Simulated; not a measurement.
Minus the highest occupied eigenvalue as an estimate of the ionisation energy, Lu60+ to Lu70+. The LB94 potential has the -1/r tail that LDA and GGA lack but no energy functional. Calculated with a radial shooting solver on a logarithmic mesh with Libxc functionals: Dirac Kohn-Sham, LB94 model potential, spin-unpolarised, spherical densities, finite nucleus; open shells fill j = l - 1/2 first; Fermi nuclear charge, rms radius 5.37 fm.

species  configuration   HOMO  -e(HOMO) (eV)  <r> (bohr)  IE, NIST (eV)    kind
Lu60+         [Ne] 3s1  3s1/2         6475.0       0.191           6452  theory
Lu61+             [Ne]  2p3/2        14197.9      0.0734          14228  theory
Lu62+     [He] 2s2 2p5  2p3/2        14519.6      0.0730          14542  theory
Lu63+     [He] 2s2 2p4  2p3/2        14843.5      0.0725          14890  theory
Lu64+     [He] 2s2 2p3  2p3/2        15169.5      0.0720          15211  theory
Lu65+     [He] 2s2 2p2  2p1/2        16731.5      0.0645          16730  theory
Lu66+     [He] 2s2 2p1  2p1/2        17095.2      0.0641          17120  theory
Lu67+         [He] 2s2  2s1/2        17633.8      0.0776          17610  theory
Lu68+         [He] 2s1  2s1/2        17929.9      0.0772        17928.1  theory
Lu69+             [He]  1s1/2          72406      0.0192        72322.9  theory
Lu70+              1s1  1s1/2          73587      0.0191        73804.4  theory

Reference values: NIST Atomic Spectra Database (exp. = measured, semi-emp. = semi-empirical, theory = theoretical value adopted there). Spin polarisation and multiplet splitting are left out.

Beside tabulated values, note that spin-unpolarised runs miss the spin-polarisation part of the exchange energy of open shells.

Timing: 11 timed runs behind this took 0.01 to 0.05 s of wall time each (median 0.03 s), on one thread (processor not recorded).
